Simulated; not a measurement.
Se XXXI, configuration 1s1.75 2s2 2p0.25 (fractional occupations, a model configuration).

All-electron calculation, Dirac Kohn-Sham, PBE, spin-unpolarised, spherical densities, finite nucleus; open shells are shared between the two j in proportion to 2j + 1; Fermi nuclear charge, rms radius 4.14 fm. Program: a radial shooting solver on a logarithmic mesh with Libxc functionals.

Energy parts (eV):
part                      energy
total                 -35633.218
kinetic                36809.491
electron-nucleus      -73760.930
Hartree                 2012.713
exchange-correlation    -694.492

Orbitals (lengths in bohr, moments of r in powers of bohr; <r^-3> diverges for s and p1/2; r(90%) holds 90 % of the orbital's charge):
| orbital | occ. | eigenvalue (eV) | <1/r> | <r^2> | <r^-3> | r(90%) | small-component weight |
|---|---|---|---|---|---|---|---|
| 1s1/2 | 1.75 | -14879.22 | 34.77 | 0.002569 | - | 0.0781 | 1.53e-02 |
| 2s1/2 | 2 | -3466.591 | 8.419 | 0.03801 | - | 0.276 | 3.57e-03 |
| 2p1/2 | 0.0833333 | -3392.249 | 8.364 | 0.02786 | - | 0.245 | 3.53e-03 |
| 2p3/2 | 0.166667 | -3339.162 | 8.111 | 0.02892 | 1463 | 0.249 | 3.47e-03 |
| 3s1/2 | 0 | -1480.249 | 3.628 | 0.1968 | - | 0.601 | 1.51e-03 |
| 3p1/2 | 0 | -1456.418 | 3.605 | 0.1757 | - | 0.576 | 1.49e-03 |
| 3p3/2 | 0 | -1441.297 | 3.533 | 0.1796 | 420.4 | 0.582 | 1.48e-03 |
| 3d3/2 | 0 | -1419.402 | 3.499 | 0.1285 | 79.21 | 0.506 | 1.45e-03 |
| 3d5/2 | 0 | -1415.007 | 3.478 | 0.1296 | 76.61 | 0.507 | 1.44e-03 |

The highest occupied level is 2p3/2 at -3339.2 eV. The density falls to 0.001 e/bohr^3 at r = 0.59 bohr. The electron density at the nucleus is 3.574e+04 e/bohr^3.

Timing: the calculation behind this needed 0.04 s on one thread (processor not recorded).
